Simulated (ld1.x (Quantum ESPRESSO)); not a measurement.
# PBE RRKJ dataset for Br (Z = 35), scalar-relativistic all-electron reference.

* Element: Br
* Generator: ld1.x (Quantum ESPRESSO) 7.5
* Type: norm-conserving RRKJ (Kleinman–Bylander form)
* Functional: PBE
* Relativity: scalar-relativistic
* Frozen core: [Ne] 3s2
* Valence charge: 23
* Reference configuration: 3p6 3d10 4s2 4p5
* Partial waves: 4s (bound): rc 1.25 bohr; 3p (bound): rc 0.60 bohr; 3d (bound): rc 1.15 bohr
* Local potential: the d channel
* Core correction: a·sin(br)/r model core inside 0.45 bohr
* rho0: 0.01

Occupied shells without a wave of their own: 4p. They enter only through the test configuration that unscreens the potential, and ld1.x also counts them in the model core charge.

Q: Does the generator finish with these settings?

A: Yes, a potential is produced.

Q: Estimate the cutoffs (Ry, on a coarse ladder) from which the occupation-weighted sum of valence levels, in a spherical-Bessel basis at the reference potential, stays within 10 and 1 mRy of its value at 400 Ry.

A: over 300 Ry and over 300 Ry.

Q: Does the potential have ghost states?

A: Ghost state, extra bound levels that the all-electron valence spectrum of the same l lacks: s at -448.7 eV. A true bound ghost makes a file unfit for plane-wave use.

Q: Which valence shell sets the plane-wave cutoff?

A: 3p: its level needs over 300 Ry to come within 1 mRy, against 300 Ry for 4p.

Q: Tests: 3p6 3d10 4s2 4p4; 3p6 3d10 4s2 4p3; 3p6 3d10 4s2 4p2; 3p6 3d9 4s2 4p6; 3p6 3d10 4s1 4p6; 3p6 3d10 4s1 4p5; 3p6 3d10 4s2 4p1. Which has the largest error in its energy relative to the reference configuration, and how large is it?

A: 3p6 3d10 4s2 4p1, with +12842 meV (all-electron minus pseudo) on +115.32 eV.

ld1.x takes every shell without a wave as core, so the model core holds the 4p electrons as well and exchange and correlation see them twice. This cancels in the reference configuration, but the file is broken for other ones, and its errors say nothing about a proper core correction.

The calculation behind this took 2.7 s of wall time on one thread (processor not recorded).
